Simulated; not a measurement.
Someone proposes this structure and relaxes it. Ge(Me)3Cl (intended: SMILES [CH3][Ge]([CH3])([CH3])[Cl]), torsions set: C1-Ge2-C3-H9 = 60 deg, C1-Ge2-C4-H12 = 180 deg.

```xyz
14

C     -0.6325     1.7349    -0.5057
Ge     0.0736     0.0995     0.3908
C      1.8196    -0.4889    -0.3749
C     -1.2734    -1.3719     0.4129
Cl     0.4469     0.6327     2.4224
H     -0.9054     1.5182    -1.5348
H     -1.5122     2.1023     0.0141
H      0.1177     2.5208    -0.5046
H      2.5632     0.2985    -0.2607
H      2.1789    -1.3798     0.1306
H      1.7137    -0.7108    -1.4342
H     -0.8666    -2.2504     0.9053
H     -1.5526    -1.6425    -0.6034
H     -2.1706    -1.0624     0.9426
```
Charge 0, spin multiplicity 1.

Task: Where does a relaxation with PBE0/def2-TZVP, restricted as run take it?

Result: After 7 energy evaluations the energy has fallen by 7.63 kJ/mol and the intended bonds are there. The end point (C3v): minimum. The set torsions now read 56, -176°.

Final geometry:
```xyz
14

C     -0.6151     1.7062    -0.4883
Ge     0.0669     0.0894     0.3550
C      1.7741    -0.4808    -0.3867
C     -1.2484    -1.3451     0.4000
Cl     0.4590     0.6146     2.4383
H     -0.8365     1.5168    -1.5411
H     -1.5283     2.0331     0.0100
H      0.1246     2.5048    -0.4225
H      2.5022     0.3281    -0.3183
H      2.1544    -1.3415     0.1644
H      1.6543    -0.7592    -1.4363
H     -0.8523    -2.2008     0.9480
H     -1.4956    -1.6611    -0.6160
H     -2.1590    -1.0044     0.8939
```

Bonds are judged by distance (1.2 times the sum of covalent radii, 1.32 for bridging hydrogen, 1.5 where pieces are held stiffly; atoms across a flat four-ring of two O, N, S or halogen bridges, and doubly bridged s-block atoms, are not joined).
